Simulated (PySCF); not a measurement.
Species: C₄H₃FSSi.
Atom-mapped SMILES: `[CH:1]#[C:2][Si@H:3]([F:4])[CH:5]=[C:6]=[S:7]` (hydrogens: H8 on C1; H9 on Si3; H10 on C5)

Method: PBE0-D3(BJ)/def2-SVP geometry optimisation, gas phase in PySCF 2.14.0; density fitting, grid level 1; the optimiser is geomeTRIC in internal coordinates, started from a GFN2-xTB structure with every atom displaced at random (about 0.01 Å).

Step 6: E = -25599.8292 eV
```
atom  x, y, z in Å  |  force x, y, z in eV/Å
C1      1.4258    1.7824    0.7205    0.165   0.051  -0.124
C2      1.2173    0.6984    0.2086   -0.158  -0.049   0.162
Si3     0.6563   -0.9339   -0.3803    0.106  -0.015  -0.156
F4      1.4973   -1.3843   -1.6975   -0.044   0.031   0.060
C5     -1.1245   -0.8053   -0.8669   -0.048  -0.004   0.034
C6     -1.8985    0.1225   -0.3537    0.034   0.026  -0.021
S7     -2.7534    1.2504    0.2911   -0.010  -0.001  -0.018
H8      1.6582    2.7493    1.1320   -0.042  -0.003   0.040
H9      0.9169   -1.9768    0.6427   -0.005  -0.003   0.005
H10    -1.5510   -1.5299   -1.5718    0.002  -0.033   0.017
```

Step 7: E = -25599.8357 eV
```
atom  x, y, z in Å  |  force x, y, z in eV/Å
C1      1.4106    1.7730    0.7390    0.145   0.014  -0.125
C2      1.2219    0.6946    0.2073   -0.158  -0.018   0.130
Si3     0.6693   -0.9338   -0.4027    0.030   0.016  -0.014
F4      1.4800   -1.3592   -1.7439   -0.007   0.025   0.012
C5     -1.1286   -0.8228   -0.8291   -0.026  -0.045  -0.025
C6     -1.8868    0.1429   -0.3652    0.045   0.045  -0.024
S7     -2.7256    1.3179    0.2127   -0.013  -0.008  -0.006
H8      1.6192    2.7345    1.1751   -0.028  -0.002   0.030
H9      0.9639   -1.9838    0.6043    0.003  -0.019  -0.021
H10    -1.5793   -1.5905   -1.4727    0.008  -0.008   0.043
```

Step 8: E = -25599.8496 eV
```
atom  x, y, z in Å  |  force x, y, z in eV/Å
C1      1.4181    1.7604    0.7761    0.044  -0.055  -0.062
C2      1.2144    0.6911    0.2314   -0.108   0.043   0.019
Si3     0.6781   -0.9219   -0.4338   -0.075   0.023   0.249
F4      1.4347   -1.2762   -1.8209    0.088   0.022  -0.108
C5     -1.1417   -0.8590   -0.7591    0.003  -0.116  -0.090
C6     -1.8794    0.1650   -0.4006   -0.003   0.047  -0.048
S7     -2.7087    1.4055    0.0352   -0.002   0.002   0.022
H8      1.6102    2.7059    1.2523    0.018   0.011  -0.005
H9      1.0369   -1.9958    0.5267    0.015  -0.041  -0.061
H10    -1.6179   -1.7020   -1.2827    0.020   0.065   0.086
```

Step 9: E = -25599.8614 eV
```
atom  x, y, z in Å  |  force x, y, z in eV/Å
C1      1.4314    1.7333    0.8420   -0.028  -0.049   0.030
C2      1.2050    0.6831    0.2710   -0.059   0.060  -0.096
Si3     0.6811   -0.8985   -0.4729   -0.088  -0.040   0.385
F4      1.3508   -1.1224   -1.9282    0.131   0.045  -0.182
C5     -1.1586   -0.9009   -0.6447    0.011  -0.153  -0.071
C6     -1.8743    0.1851   -0.4722   -0.060   0.030  -0.077
S7     -2.6876    1.4943   -0.2733    0.021   0.011   0.055
H8      1.6184    2.6532    1.3675    0.055   0.025  -0.035
H9      1.1408   -2.0221    0.3824   -0.004  -0.037  -0.073
H10    -1.6624   -1.8322   -0.9469    0.020   0.109   0.064
```

Question: Estimate the geometry and energy of step 10. (The exact step hangs on the optimiser's Hessian estimate; all steps are aligned on step 9, rigid shifts and turns removed.)

Answer: E = -25599.8695 eV, largest force 0.239 eV/Å
```
atom  x, y, z in Å  |  force x, y, z in eV/Å
C1      1.4466    1.7403    0.8384   -0.052  -0.046   0.049
C2      1.1801    0.6854    0.2940   -0.015   0.046  -0.077
Si3     0.6705   -0.8976   -0.4564   -0.081  -0.021   0.223
F4      1.3634   -1.0874   -1.9092    0.092   0.024  -0.095
C5     -1.1673   -0.9126   -0.6555    0.045  -0.076  -0.042
C6     -1.8846    0.1722   -0.4787   -0.052   0.018  -0.044
S7     -2.6943    1.4810   -0.2626    0.018   0.004   0.035
H8      1.6661    2.6650    1.3430    0.045   0.015  -0.040
H9      1.1277   -2.0325    0.3843    0.004  -0.025  -0.056
H10    -1.6635   -1.8408   -0.9726   -0.004   0.060   0.046
```

The energy changes by -0.0082 eV. The first-order estimate −F·Δx gives -0.0105 eV and the mean of the old and new forces, exact on a quadratic surface, -0.0080 eV. The step makes an angle of 78° with the force vector and moves no atom by more than 0.055 Å.

The cost below is that of the whole optimisation. On one thread of an Arm Neoverse V1, no GPU, shared host, this took 92 s wall and 0.51 GiB of memory at its peak.
